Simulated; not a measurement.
Reactions of CH4ClFGe, SMILES `[CH3][GeH]([F])[Cl]`.

Program: an electronic-structure code. Geometries: PBE0-D4/def2-TZVP. ΔE: electronic, gas phase. CBS: MP2 limit from def2 TZ/QZ plus the TZ coupled-cluster correction, frozen cores. This one scheme is used for every species, atoms too. Functionals use def2-TZVPP. No spin–orbit coupling; open shells (•) take unrestricted orbitals. Spin–orbit coupling would lower the free atoms: a little for C, Cl, F; clearly for Ge. Bonds to Ge are less sure, by a few kJ/mol each and by 10 to 20 or more in all where they break to atoms, as the def2 sets lack core-valence functions. Scalar relativity is left out up to krypton. One conformer a species, not always the lowest.

```csv
reaction,CCSD(T)/CBS(def2) (kcal/mol)
`[CH3][GeH]([F])[Cl]` + H₂ → `[F][GeH2][Cl]` + CH₄,?
`[CH3][GeH]([F])[Cl]` + H₂ → `[CH3][GeH2][F]` + HCl,15.8
`[CH3][GeH]([F])[Cl]` → C• + Cl• + F• + Ge• + 4 H•,?
`[CH3][GeH]([F])[Cl]` + H₂S → `[F][GeH]([SH])[Cl]` + CH₄,?
`[CH3][GeH]([F])[Cl]` + `C=CCCCC` → `C=CCCCCC` + `[F][GeH2][Cl]`,12.4
`[CH3][GeH]([F])[Cl]` → `[CH3][Ge][Cl]` + H–F,40.7
`[CH3][GeH]([F])[Cl]` → fluoromethane + `[Cl][GeH]`,66.1
`[CH3][GeH]([F])[Cl]` + H₂O → `[CH3][GeH]([OH])[F]` + HCl,9.0
`[CH3][GeH]([F])[Cl]` + `BN` → `B[NH][GeH]([CH3])[F]` + HCl,14.9
`[CH3][GeH]([F])[Cl]` + `C=N` → `C=[N][GeH]([F])[Cl]` + CH₄,-3.9
```

Fill in the missing values. (Estimate.)

The program gave: `[CH3][GeH]([F])[Cl]` + H₂ → `[F][GeH2][Cl]` + CH₄: -3.9 kcal/mol; `[CH3][GeH]([F])[Cl]` → C• + Cl• + F• + Ge• + 4 H•: +656.1 kcal/mol; `[CH3][GeH]([F])[Cl]` + H₂S → `[F][GeH]([SH])[Cl]` + CH₄: -11.6 kcal/mol.

Largest T1 diagnostic: 0.013, for `[Cl][GeH]`.

Wall-clock times of runs on species here (2 to 21 atoms): PBE0-D4/def2-TZVPP single point (20 runs), 0.05 to 11 s each on 2 to 4 threads, plus one NVIDIA H100 GPU for 2 of the runs; PBE0-D4/def2-TZVP relaxation (20 runs), 0.15 to 59 s each on 2 to 4 threads, plus one NVIDIA H100 GPU for 2 of the runs. They ran on various AMD EPYC, Arm Neoverse and Intel Xeon processors (where recorded). Some hosts and some GPUs were shared, so the times are rough. The program was a development build.
